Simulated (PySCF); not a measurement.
# Finite-field polarisability of P+ (phosphorus, charge +1)

[Ne] 3s2 3p2, high-spin 3P determinant. All numbers are calculated (PySCF 2.14, scalar relativity by spin-free X2C-1e, in dyall-av3z (19s12p3d2f, 84 functions)). Frozen: [Ne]. Energy changes in a uniform field (μhartree):

```csv
axis,F (au),HF,MP2,CCSD,CCSD(T)
x,0.0038,-100.599,-97.065,-96.695,-96.669
x,0.0076,-402.445,-388.323,-386.838,-386.734
y,0.0037,-99.764,-97.168,-96.183,-96.139
y,0.0074,-399.201,-388.827,-384.883,-384.708
```

By symmetry the remaining axis equals y.

Q: Derive α along x at CCSD(T) from the two fields.

A: With ΔE = −αF²/2 − γF⁴/24, α = −(16 ΔE(F) − ΔE(2F))/(6F²) = 13.39 bohr³.

Q: And the mean polarisability at each level?

A: The components xx, yy, zz at CCSD(T) are 13.39, 14.04, 14.04, the third axis being equal by symmetry to one of the two computed. Means: HF 14.36, MP2 13.94, CCSD 13.83, CCSD(T) 13.82 bohr³.
